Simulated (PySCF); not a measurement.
An unknown gives this computed stick spectrum. Method: TDDFT CAM-B3LYP/def2-SVPD, vertical, gas phase, core orbitals frozen in the response in PySCF. Geometries: GFN2-xTB, one conformer each. Ions are computed without counter-ions or solvent.

```
state  ν̃ (cm⁻¹)       f  main configurations (H = HOMO, L = LUMO)
   S1      40230  0.0000                        H-1/H→L/L+1 (≥78%)
   S2      40230  0.0000                        H-1/H→L/L+1 (≥78%)
   S3      50500  0.0000                      H-3/H-2→L/L+1 (≥95%)
   S4      50750  0.0008                      H-3/H-2→L/L+1 (≥84%)
   S5      50750  0.0004                      H-3/H-2→L/L+1 (≥84%)
   S6      50980  0.0065                      H-3/H-2→L/L+1 (≥95%)
   S7      51790   0.643                        H-1/H→L/L+1 (≥92%)
   S8      51790   0.643                        H-1/H→L/L+1 (≥92%)
```

**Question.** Which structure fits? All have the formula [C7H7]+.
A. `c1ccc[cH+]cc1`
B. `[C+]1(C)C(=CC1)C#C`
C. `C#C[C+]1C=CCC1`
D. `CC#CC[C+]1C=C1`

**Answer.** A. Its S1, at 4.99 eV, is the highest among the candidates; the nearest of the others has S1 at 4.46 eV. Löwdin shares by element: HOMO (one of a set within 0.03 eV) carbon 73% or more (atoms not listed hold the other 27%); LUMO (one of a set within 0.03 eV) carbon 68% or more (atoms not listed hold the other 32%). At the same level the other candidates give, for their lowest levels:
- `C#CC1=CC[C+]1C`: 4.39 eV (f 0.001); 5.04 eV (f 0.223); 5.68 eV (f 0.070); 6.16 eV (f 0.088); 6.67 eV (f 0.011); T1 3.45 eV; HOMO -14.06, LUMO -5.97 eV
- `CC#CC[c+]1cc1`: 4.46 eV (f 0.000); 4.97 eV (f 0.165); 5.27 eV (f 0.005); 5.56 eV (f 0.096); 6.93 eV (f 0.000); T1 3.89 eV; HOMO -13.37, LUMO -5.30 eV
- `C#C[C+]1C=CCC1`: 3.30 eV (f 0.000); 4.32 eV (f 0.430); 5.75 eV (f 0.047); 5.92 eV (f 0.000); 6.29 eV (f 0.001); T1 2.50 eV; HOMO -14.38, LUMO -7.55 eV

Orbitals of the list HOMO-3 to LUMO+2 that lie within 0.01 eV of each other are written together with a slash and their weights summed (≥ marks a lower bound); for degenerate orbitals outside that list single weights are arbitrary.
Triplets come from the Tamm–Dancoff approximation.

Time and hardware: 4 timed runs behind this (TDDFT CAM-B3LYP/def2-SVPD; inputs of 14 atoms) needed 26 to 44 s of wall time each, on one thread of Intel Xeon Platinum 8375C (where recorded). Some hosts were shared with other jobs.
